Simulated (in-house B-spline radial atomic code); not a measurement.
Whole-atom quantities along the 86-electron series, configuration 1s2 2s2 2p6 3s2 3p6 3d10 4s2 4p6 4d10 4f14 5s2 5p6 5d10 5f5/2(6) 6s2. Breit and QED terms are first order and not part of the total energy; the density at the nucleus is averaged over the nuclear charge. Computed with a B-spline radial code for spherical atoms: Dirac-Hartree-Fock, jj configuration that fills j = l - 1/2 first, finite nuclei.

For ions that NIST doesn't list, the configuration is carried over from the isoelectronic series.

```json
{"ion": "Md15+", "Z": "101", "E/Z² (Eh)": "-3.5023", "Σ<r²> (bohr²)": "19.805", "n(0)/Z³ (bohr⁻³)": "11.042", "Lamb diamagnetic shielding (ppm)": "16470.6", "repulsion over attraction": "0.12447", "Breit energy (eV)": "1404.81", "self-energy (eV)": "1403.15", "vacuum polarisation (eV)": "-384.89"}
{"ion": "No16+", "Z": "102", "E/Z² (Eh)": "-3.5239", "Σ<r²> (bohr²)": "18.851", "n(0)/Z³ (bohr⁻³)": "11.664", "Lamb diamagnetic shielding (ppm)": "16781.9", "repulsion over attraction": "0.12309", "Breit energy (eV)": "1458.03", "self-energy (eV)": "1469.77", "vacuum polarisation (eV)": "-410.4"}
{"ion": "Lr17+", "Z": "103", "E/Z² (Eh)": "-3.5457", "Σ<r²> (bohr²)": "17.974", "n(0)/Z³ (bohr⁻³)": "12.266", "Lamb diamagnetic shielding (ppm)": "17099.1", "repulsion over attraction": "0.12171", "Breit energy (eV)": "1512.93", "self-energy (eV)": "1539.6", "vacuum polarisation (eV)": "-437.41"}
{"ion": "Rf18+", "Z": "104", "E/Z² (Eh)": "-3.5677", "Σ<r²> (bohr²)": "17.165", "n(0)/Z³ (bohr⁻³)": "12.974", "Lamb diamagnetic shielding (ppm)": "17424.3", "repulsion over attraction": "0.12031", "Breit energy (eV)": "1569.69", "self-energy (eV)": "1612.98", "vacuum polarisation (eV)": "-466.61"}
{"ion": "Db19+", "Z": "105", "E/Z² (Eh)": "-3.5899", "Σ<r²> (bohr²)": "16.414", "n(0)/Z³ (bohr⁻³)": "13.731", "Lamb diamagnetic shielding (ppm)": "17757.1", "repulsion over attraction": "0.1189", "Breit energy (eV)": "1628.31", "self-energy (eV)": "1690.17", "vacuum polarisation (eV)": "-497.89"}
{"ion": "Sg20+", "Z": "106", "E/Z² (Eh)": "-3.6123", "Σ<r²> (bohr²)": "15.717", "n(0)/Z³ (bohr⁻³)": "14.542", "Lamb diamagnetic shielding (ppm)": "18097.9", "repulsion over attraction": "0.11749", "Breit energy (eV)": "1688.88", "self-energy (eV)": "1771.49", "vacuum polarisation (eV)": "-531.41"}
```

Q: With what power of Z does the column «Breit energy (eV)» change over this range?

A: A fit of the logarithm of its size against log Z from Z = 101 to 106 has slope 3.81.

Time and hardware: 6 timed runs behind this needed 0.87 to 2.8 s of wall time each (median 1.4 s), on one thread (processor not recorded).
